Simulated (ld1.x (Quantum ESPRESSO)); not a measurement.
PBE TM semilocal dataset for astatine (At), scalar-relativistic all-electron reference.

ld1.x (Quantum ESPRESSO) 7.5 input, shortened:

```
&input
   title='At', zed=85., rel=1, dft='PBE', iswitch=3,
   config='[Xe] 4f14 5d10 6s2 6p3'
 /
 &inputp
   pseudotype=1, tm=.true., lloc=1,
   nlcc=.true., new_core_ps=.true.
 /
2
6S  1  0   2.00   0.00  1.40  1.40  0.0
6P  2  1   3.00   0.00  2.15  2.15  0.0
 &test
   configts(1)='6s2 6p3'
 /
```

Results:

- Cutoffs needed: 70 Ry and 180 Ry (the cutoffs (Ry, on a coarse ladder) from which the occupation-weighted sum of valence levels, in a spherical-Bessel basis at the reference potential, stays within 10 and 1 mRy of its value at 400 Ry)
- Ghost test: no extra level below or beside the all-electron valence levels (s, p tested); the semilocal form is local in each channel, so this says nothing of the separable form that plane-wave codes build from it (spherical-Bessel basis up to 400 Ry, 20 bohr box)
- Largest excitation error: -126 meV (all-electron minus pseudo) for 6s2 6p1, out of 7 test configurations

Generation and tests took about 1.2 s on one core of a shared server CPU.
